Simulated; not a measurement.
System: BHI$_{2}$, charge 0, singlet. BHI2 (diiodoborane, SMILES IBI).
B3LYP-D3(BJ)/def2-TZVP minimum from the program:
```xyz
4

B     -0.6988    -0.4317    -0.4680
H     -1.5710    -0.9705    -1.0521
I     -0.4074     1.6394    -0.7732
I      0.5030    -1.5804     0.8373
```
Charge 0, spin multiplicity 1.

Quantity: atomisation energy (electronic, to ground-state atoms), in kcal/mol. UHF or UKS for unpaired electrons; spin-orbit terms are left out. Cores are frozen in correlated methods (noble-gas shells, and filled d and f shells in the p block). Past Kr the def2 sets carry scalar-relativistic core potentials. CBS(X,Y): correlation extrapolated as X^-3, Hartree-Fock from the larger set. A bracket is a step between two methods taken in the basis named. Where a partner has so few electrons that a lower coupled-cluster level is exact, that level stands in. Spin-orbit terms, left out, reach several kcal/mol for Br and I, and more for heavier atoms.

CCSD(T)/CBS(def2-TZVPP,def2-QZVPP) + [CCSDT(Q) - CCSD(T)]/def2-TZVPP gives 246.0 kcal/mol.

Task: What does PBE/def2-TZVPD give here, and how do the other levels compare?

Result: PBE gives 255.6 kcal/mol, 9.6 kcal/mol above it. Differences of the others: r2SCAN/def2-TZVPD 6.9; B3LYP/def2-TZVPD -3.8; PBE0/def2-TZVPD 4.8; wB97M-V/def2-TZVPD -0.9; CCSD(T)/CBS(def2-TZVPP,def2-QZVPP) -0.2 kcal/mol.
